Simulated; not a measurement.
Reactions of Cl₃Y (`[Cl][Y]([Cl])[Cl]`).

Program: an electronic-structure code. Geometries: PBE0-D4/def2-TZVP. ΔE: electronic, gas phase. CCSD(T)/CBS adds triple-zeta CCSD(T) − MP2 to the extrapolated MP2 energy (def2 sets, frozen cores). This one scheme is used for every species. Elements past krypton have def2 core potentials. For Y outer-core shells are correlated without core-valence functions, which leaves a few kJ/mol of doubt a bond. One conformer a species, not always the lowest.

Problem. Order these by ΔE at CCSD(T)/CBS, lowest first. (Estimate.)
A. `[Cl][Y]([Cl])[Cl]` + CH₄ → `[CH3][Y]([Cl])[Cl]` + HCl
B. `[Cl][Y]([Cl])[Cl]` + H–F → `[F][Y]([Cl])[Cl]` + HCl
C. `[Cl][Y]([Cl])[Cl]` + NH₃ → `[NH2][Y]([Cl])[Cl]` + HCl
D. `[Cl][Y]([Cl])[Cl]` + H₂O → `[OH][Y]([Cl])[Cl]` + HCl

Solution. B (+0.6 kJ/mol), D (+46.0 kJ/mol), C (+120.5 kJ/mol), A (+253.4 kJ/mol).

Largest T1 diagnostic: 0.012, for `[F][Y]([Cl])[Cl]`.

Wall-clock times of runs on species here: PBE0-D4/def2-TZVP vibrational analysis (9 runs), 0.8 to 61 s each. They ran on 2 to 4 threads of AMD EPYC 7R13 or Arm Neoverse V2 (where recorded). Some shared hosts; development build.
